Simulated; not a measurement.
## Molecular dynamics of CH$_{7}$NSi$_{2}$

input.yaml

```yaml
crystal:
  periodic: [false, false, false]
  atoms:
    - { symbol: C, position_ang: [-0.900087, 0.959806, 0.068584] }
    - { symbol: "N", position_ang: [0.589283, 0.895434, -0.768169] }
    - { symbol: Si, position_ang: [1.106508, -0.75956, -0.194112] }
    - { symbol: Si, position_ang: [-0.846761, -0.597006, 1.077686] }
    - { symbol: H, position_ang: [0.348255, 1.671082, 0.022959] }
    - { symbol: H, position_ang: [-1.683875, 1.291176, -0.621444] }
    - { symbol: H, position_ang: [0.528881, 1.169591, -1.755843] }
    - { symbol: H, position_ang: [0.911839, -1.647262, -1.392604] }
    - { symbol: H, position_ang: [2.564128, -0.826228, 0.177275] }
    - { symbol: H, position_ang: [-0.802695, -0.424268, 2.570694] }
    - { symbol: H, position_ang: [-1.750076, -1.789965, 0.835675] }
basis:
  gaussian: { orbitals: "6-31G*" }
hamiltonian:
  xc: pbe
  dispersion: d4
md:
  timestep: 0.5
  n_steps: 200
  ensemble: nve
  temperature: 100.0
  initial_velocities: maxwell_boltzmann
  seed: 7121
```

Run as:

```bash
$ dft run input.yaml --threads 2 --pin off --max-ram 3072MiB --backend cpu --events-out ev --progress --plain --runs-dir out
```

It starts at the highest image of a converged band. Of that band: Neighbouring images differ by up to 1.5 eV, so the band resolves the path poorly. A vibrational analysis at the climbing image gives one clearly imaginary mode, 1379i cm⁻¹: a first-order saddle point.

Output, in part (step lines, the closing report, with atoms numbered from 0):

```
md step     0: t =     0.00 fs  T =   100.0 K  F+E_penalty+E_count = -18380.18386497 eV  E_kin = 0.116334 eV  conserved = -18380.06753098 eV  (28 SCF iters)
md step     1: t =     0.50 fs  T =    98.6 K  F+E_penalty+E_count = -18380.18224693 eV  E_kin = 0.114738 eV  conserved = -18380.06750935 eV  (33 SCF iters)
md step     2: t =     1.00 fs  T =    94.8 K  F+E_penalty+E_count = -18380.17770776 eV  E_kin = 0.110257 eV  conserved = -18380.06745085 eV  (33 SCF iters)
md step     3: t =     1.50 fs  T =    89.2 K  F+E_penalty+E_count = -18380.17116390 eV  E_kin = 0.103792 eV  conserved = -18380.06737235 eV  (33 SCF iters)
md step     4: t =     2.00 fs  T =    83.0 K  F+E_penalty+E_count = -18380.16384600 eV  E_kin = 0.096550 eV  conserved = -18380.06729618 eV  (33 SCF iters)
md step     5: t =     2.50 fs  T =    77.1 K  F+E_penalty+E_count = -18380.15695018 eV  E_kin = 0.089708 eV  conserved = -18380.06724211 eV  (33 SCF iters)
md step     6: t =     3.00 fs  T =    72.3 K  F+E_penalty+E_count = -18380.15133144 eV  E_kin = 0.084112 eV  conserved = -18380.06721960 eV  (33 SCF iters)
md step     7: t =     3.50 fs  T =    68.9 K  F+E_penalty+E_count = -18380.14735412 eV  E_kin = 0.080129 eV  conserved = -18380.06722534 eV  (33 SCF iters)
[... lines left out ...]
Total energy: -18381.51082208 eV, -675.5080632758 hartree
Atom 0 at    -0.866091     1.068315    -0.003235 Å, force    -1.581080    -4.084458    -2.042487 eV/Å
Atom 1 at     0.512908     0.793810    -0.599793 Å, force     0.165659     2.349847     0.303340 eV/Å
Atom 2 at     1.116711    -0.774425    -0.260001 Å, force    -0.391874    -2.067277     0.699612 eV/Å
Atom 3 at    -0.784060    -0.558664     1.059233 Å, force     0.195504    -0.718727     0.451362 eV/Å
Atom 4 at    -1.668418     1.644574     0.495656 Å, force     1.973795     2.519576     0.525550 eV/Å
Atom 5 at    -1.570111     0.782916    -0.850278 Å, force     0.309207    -0.333368     0.382959 eV/Å
Atom 6 at     0.822677     1.184419    -1.482976 Å, force    -0.430363     1.145802    -0.219280 eV/Å
Atom 7 at     1.082503    -1.905958    -1.320532 Å, force     0.040388     0.723416     0.076731 eV/Å
Atom 8 at     2.459461    -0.914446     0.396724 Å, force     0.112290     0.219576    -0.063392 eV/Å
Atom 9 at    -0.348922    -0.492555     2.521866 Å, force    -0.451709     0.292755    -0.224207 eV/Å
Atom 10 at    -2.035791    -1.389739     0.942237 Å, force     0.058182    -0.047141     0.109812 eV/Å
Dipole moment:    -0.136701     0.168367    -0.230237 e Å
```

The steps, from the saved trajectory:

```
time (fs)  T (K)  potential energy less start (eV)  conserved less start (meV/atom)
      0.0    100                             0.000                             0.00
      3.0     72                             0.033                             0.03
      6.0     66                             0.039                             0.02
      9.0     91                             0.011                             0.04
     12.0    273                            -0.199                             0.15
     15.0   1128                            -1.195                             0.05
     18.0   2246                            -2.504                            -0.63
     21.0   1707                            -1.870                            -0.12
     24.0    929                            -0.965                             0.03
     27.0    840                            -0.861                             0.08
     30.0   1338                            -1.454                            -1.22
     33.0   1801                            -1.998                            -1.75
     36.0   1539                            -1.675                            -0.01
     39.0   1048                            -1.104                            -0.02
     42.0   1141                            -1.211                             0.03
     45.0   1764                            -1.947                            -1.03
     48.0    835                            -0.856                            -0.10
     51.0   1611                            -1.759                            -0.13
     54.0    859                            -0.882                             0.06
     57.0    943                            -0.980                             0.06
     60.0   1855                            -2.045                            -0.33
     63.0    757                            -0.745                             1.75
     66.0   1303                            -1.405                            -0.47
     69.0    704                            -0.701                             0.11
     72.0   1119                            -1.186                            -0.03
     75.0   1987                            -2.198                            -0.31
     78.0   1742                            -1.914                            -0.31
     81.0    639                            -0.627                             0.05
     84.0    632                            -0.617                             0.13
     87.0   1686                            -1.848                            -0.33
     90.0   2146                            -2.384                            -0.42
     93.0   1393                            -1.504                            -0.07
     96.0    747                            -0.752                             0.10
     99.0   1074                            -1.135                            -0.18
```

The run went to its last step. The conserved energy stayed within 2.7 meV per atom of its start (net change -0.53 meV per atom), so there is no drift, though single steps change it by up to 34 meV in the whole system, a sign of fast motions only just resolved. The system heated up, since it started high on the potential surface and ran downhill. A run of 0.1 ps of so small a system gives no equilibrium averages. The orbitals stay closed-shell, which can raise the energy where a bond breaks towards radicals; this wasn't checked here.

The step under study would form N2–H5 and break C1–H5. These pairs go: N2–H5 1.13 → 2.58 Å, C1–H5 1.44 → 1.11 Å. In the last frame they stand as before the step (other bonds may differ from the relaxed reactants and products). These pairs come and go: their bonding changes 12 times, last at 98 of 100 fs, so the outcome isn't settled. It ends as one piece, CH7NSi2. Pairs count as bonded within 1.25 times the sum of covalent radii (0.12 Å more for H–H).

Last frame:

```xyz
11
Properties=species:S:1:pos:R:3
C -0.866 1.068 -0.003
N 0.513 0.794 -0.600
Si 1.117 -0.774 -0.260
Si -0.784 -0.559 1.059
H -1.668 1.645 0.496
H -1.570 0.783 -0.850
H 0.823 1.184 -1.483
H 1.083 -1.906 -1.321
H 2.459 -0.914 0.397
H -0.349 -0.493 2.522
H -2.036 -1.390 0.942
```

Time of the run: 4.8 min on 2 threads of Arm Neoverse V2, on a shared host, peak memory 0.12 GiB.
